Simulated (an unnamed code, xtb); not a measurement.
**Two isomers of C4H4F2S**

We compare a, `FC1(F)CC(=S)C1`, a singlet, with b, `F[C@@H]1C=CS[C@H]1F`, a singlet. Both are isolated molecules in the gas phase, relaxed with B3LYP-D3(BJ)/def2-SVP; the shapes shown needn't be the lowest conformers.

a (Å):

| atom | x (Å) | y (Å) | z (Å) |
| --- | --- | --- | --- |
| C | 0.2114 | -0.4122 | 0.7192 |
| C | 0.5812 | 1.0115 | 0.2576 |
| C | 1.1462 | 0.4012 | -1.0214 |
| C | 0.8057 | -1.0155 | -0.5692 |
| F | -1.1184 | -0.6218 | 0.8720 |
| F | 0.8209 | -0.8106 | 1.8613 |
| S | 1.8316 | 1.0162 | -2.3432 |
| H | -0.2789 | 1.6821 | 0.1070 |
| H | 1.3302 | 1.5113 | 0.8915 |
| H | 1.6815 | -1.6618 | -0.4027 |
| H | 0.0779 | -1.5402 | -1.2073 |

b (Å):

```xyz
11

C     0.6298   -0.8658   -0.4506
C    -0.1359   -0.3985    0.7490
C    -0.0816    0.9255    0.9489
C     1.5694    0.2731   -0.8942
F    -0.2378   -1.1761   -1.4911
F     2.8388    0.0220   -0.4338
S     0.9307    1.8388   -0.1774
H     1.2551   -1.7544   -0.2584
H    -0.7251   -1.0851    1.3583
H    -0.6092    1.4788    1.7286
H     1.5926    0.3476   -1.9915
```

Runs give these differences E(b) − E(a): GFN2-xTB −4.3 kcal/mol; HF/STO-3G −15.0 kcal/mol (at GFN2-xTB geometries); r2SCAN-D4/def2-SVP −2.4 kcal/mol (at GFN2-xTB geometries).

Q: Estimate E(b) − E(a) at the level CCSD(T)/def2-SVP + ΔMP2/def2-TZVPP.

A: Calculated at CCSD(T)/def2-SVP + ΔMP2/def2-TZVPP: E(b) − E(a) = −8.2 kcal/mol, so structure b lies lower.

How the difference moves with the method:

```csv
level,geometry,E(b) − E(a) (kcal/mol),departure from the last row (kcal/mol),"job, with rough time for the two"
GFN2-xTB,GFN2-xTB,−4.3,+3.9,optimisation
HF/STO-3G,GFN2-xTB,−15.0,−6.8,"single point, 0.5 s"
r2SCAN-D4/def2-SVP,GFN2-xTB,−2.4,+5.8,"single point, 7.1 s"
B3LYP-D3(BJ)/def2-SVP,B3LYP-D3(BJ)/def2-SVP,−4.0,+4.2,"optimisation, 53 s"
HF/def2-SVP,B3LYP-D3(BJ)/def2-SVP,−2.6,+5.6,part of the CCSD(T) run
MP2/def2-SVP,B3LYP-D3(BJ)/def2-SVP,−1.9,+6.3,part of the CCSD(T) run
CCSD(T)/def2-SVP,B3LYP-D3(BJ)/def2-SVP,−2.4,+5.8,single point
CCSD(T)/def2-SVP + ΔMP2/def2-TZVPP,B3LYP-D3(BJ)/def2-SVP,−8.2,,"single point, 100 s"
```

As drawn, b has 1 C=C, 2 C–S in place of 2 C–C, 1 C=S. Structure a has a 4-membered ring, b a 5-membered ring.

None of the levels shown reverses the order. The largest departure from CCSD(T)/def2-SVP + ΔMP2/def2-TZVPP is that of HF/STO-3G, 6.8 kcal/mol. The last row adds to CCSD(T) the change of the MP2 difference between the two basis sets, here −5.8 kcal/mol, a large step that makes the value less sure.

With thermal terms from frequencies at re-optimised GFN2-xTB minima (ideal gas, soft modes damped towards free rotors, one conformer each, 298.15 K, 1 atm): the zero-point term adds +0.3 kcal/mol; ΔH is −8.0 and ΔG −8.2 kcal/mol.

The correlated steps freeze 11 core orbitals. Mirror images aren't counted in ΔG. Run with the unnamed code, xtb 6.7.1; the last row on 2 threads of Arm Neoverse V1 on a shared host.
